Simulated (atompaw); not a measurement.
u(r) = r·R(r): atom against pseudo-atom (curium (Cm))

Columns: radius, all-electron u(r) and pseudo u(r) of the 7p shell (level -1.90 eV) of curium in the configuration [Xe] 4f14 5d10 6s2 5f7 6p6 6d1 7s1 7p1; LDA (PW92), scalar-relativistic, PAW (atompaw) scheme, atompaw 4.2.0.5.

```
r (bohr)  all-electron   pseudo
   0.115        0.0560  -0.0111
   0.231       -0.0798  -0.0435
   0.346       -0.0186  -0.0928
   0.462        0.0920  -0.1541
   0.577        0.1204  -0.2193
   0.692        0.0741  -0.2817
   0.808       -0.0055  -0.3350
   0.923       -0.0844  -0.3728
   1.038       -0.1461  -0.3920
   1.154       -0.1853  -0.3912
   1.269       -0.2018  -0.3713
   1.385       -0.1994  -0.3345
   1.500       -0.1819  -0.2854
   1.615       -0.1535  -0.2282
   1.731       -0.1171  -0.1669
   1.846       -0.0761  -0.1062
   1.962       -0.0321  -0.0478
   2.077        0.0124   0.0057
   2.192        0.0567   0.0547
   2.308        0.1002   0.0999
   2.423        0.1415   0.1415
   2.538        0.1805   0.1805
   2.654        0.2173   0.2173
   2.769        0.2511   0.2511
   2.885        0.2824   0.2824
   3.000        0.3108   0.3108
```

Task: How many radial nodes do the two functions have?

Result: The all-electron 7p function has n − l − 1 = 5 (the table is too coarse to show those close to the nucleus); the pseudo-wave has 1, since 1 lower shell of the same l stays in the valence.

Task: At about which radius was the pseudo-wave matched?

Result: 2.55 bohr. The columns agree to 0.0005 from 2.31 bohr on; several derivatives are matched, so the curves merge somewhat inside the radius.

Task: Is the pseudo-wave norm-conserving?

Result: No, it belongs to a PAW set: the norm inside the radius is not constrained, and the difference is carried by the augmentation charge.

Run time: the atompaw run behind this needed 23 s of wall time on one thread (processor not recorded).
